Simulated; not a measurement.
Results of a calculation; reference values are marked as such.
All-electron atom: Fe3+ in [Ar] 3d5 (the NIST ground configuration). Code: a radial shooting solver on a logarithmic mesh with Libxc functionals. Model: scalar-relativistic Kohn-Sham, PBE, spin-polarised, spherical densities, point nucleus; open shells are filled with parallel spins first.

Local quantities along the radius. ELF = 1/(1 + alpha^2) is the electron localisation function; alpha = (tau - tau_W)/tau_unif compares the Pauli kinetic energy density with that of the uniform gas (summed over spins); s = |grad rho|/(2 (3 pi^2)^(1/3) rho^(4/3)) is the reduced gradient; r v_xc is r times the local exchange-correlation potential of spin up (hartree bohr); 4 pi r^2 rho is in e/bohr. tau is taken from the large components.

r (bohr)	ELF	alpha	s	r v_xc	4 pi r^2 rho
0.003256	1.000	0.01673	0.4582	-0.1083	1.480
0.003731	1.000	0.01714	0.4523	-0.1177	1.886
0.00424	1.000	0.01763	0.4482	-0.1277	2.361
0.004819	1.000	0.01825	0.4457	-0.1388	2.946
0.005477	1.000	0.01902	0.4445	-0.1513	3.660
0.006275	1.000	0.02003	0.4448	-0.1660	4.586
0.007132	1.000	0.02122	0.4465	-0.1814	5.640
0.008106	0.999	0.02268	0.4497	-0.1983	6.893
0.009287	0.999	0.02462	0.4548	-0.2180	8.468
0.01056	0.999	0.02692	0.4613	-0.2381	10.19
0.012	0.999	0.02981	0.4697	-0.2599	12.16
0.01374	0.999	0.03378	0.4808	-0.2845	14.51
0.01562	0.999	0.03865	0.4936	-0.3091	16.93
0.01775	0.998	0.04505	0.5090	-0.3348	19.50
0.02018	0.997	0.05364	0.5273	-0.3612	22.14
0.02312	0.996	0.06627	0.5504	-0.3896	24.87
0.02628	0.993	0.08308	0.5761	-0.4158	27.22
0.02986	0.989	0.1072	0.6058	-0.4410	29.19
0.03421	0.979	0.1454	0.6420	-0.4657	30.67
0.03889	0.961	0.2004	0.6796	-0.4859	31.33
0.0442	0.925	0.2847	0.7190	-0.5026	31.21
0.05063	0.847	0.4249	0.7575	-0.5158	30.25
0.05755	0.718	0.6268	0.7815	-0.5242	28.75
0.06541	0.547	0.9104	0.7788	-0.5294	26.99
0.07434	0.391	1.249	0.7319	-0.5322	25.42
0.08517	0.296	1.544	0.6253	-0.5351	24.46
0.0968	0.281	1.600	0.4921	-0.5492	24.65
0.11	0.337	1.403	0.3732	-0.5905	26.04
0.126	0.466	1.071	0.3035	-0.6612	28.62
0.1433	0.613	0.7942	0.2970	-0.7332	31.49
0.1628	0.731	0.6060	0.3334	-0.7969	33.90
0.1865	0.803	0.4948	0.4031	-0.8479	34.96
0.212	0.826	0.4582	0.4896	-0.8752	33.84
0.241	0.806	0.4902	0.5926	-0.8796	30.59
0.2739	0.717	0.6280	0.7044	-0.8615	25.77
0.3138	0.504	0.9922	0.7993	-0.8242	20.18
0.3566	0.278	1.613	0.7870	-0.7807	15.84
0.4053	0.180	2.137	0.6015	-0.7506	13.37
0.4643	0.226	1.851	0.3338	-0.8296	13.04
0.5278	0.413	1.192	0.2179	-0.9503	14.24
0.5998	0.634	0.7601	0.2399	-1.042	15.78
0.6872	0.762	0.5581	0.3313	-1.119	16.56
0.781	0.802	0.4964	0.4413	-1.157	15.84
0.8877	0.797	0.5041	0.5669	-1.155	13.77
1.009	0.756	0.5679	0.7142	-1.119	10.87
1.156	0.667	0.7065	0.9069	-1.045	7.622
1.314	0.536	0.9310	1.139	-0.9485	4.977
1.493	0.374	1.293	1.442	-0.8333	2.985
1.711	0.215	1.911	1.878	-0.7067	1.587
1.944	0.110	2.840	2.450	-0.6050	0.8079
2.21	0.050	4.337	3.279	-0.5353	0.3797
2.532	0.019	7.126	4.660	-0.4865	0.1541
2.877	0.007	12.21	6.846	-0.4316	0.05866
3.27	0.002	23.09	10.70	-0.3483	0.01931
3.717	0.000	49.47	17.90	-0.2509	0.005310
4.258	0.000	130.7	33.57	-0.1577	0.001066
4.84	0.000	388.2	66.11	-0.09202	0.0001820

On this mesh the ELF has minima near r = 0.097, 0.41 bohr, which separate the shells, and maxima near 0.21 (0.83), 0.78 (0.80).

Run time: the run behind this needed 0.17 s (wall time) on one thread (processor not recorded).
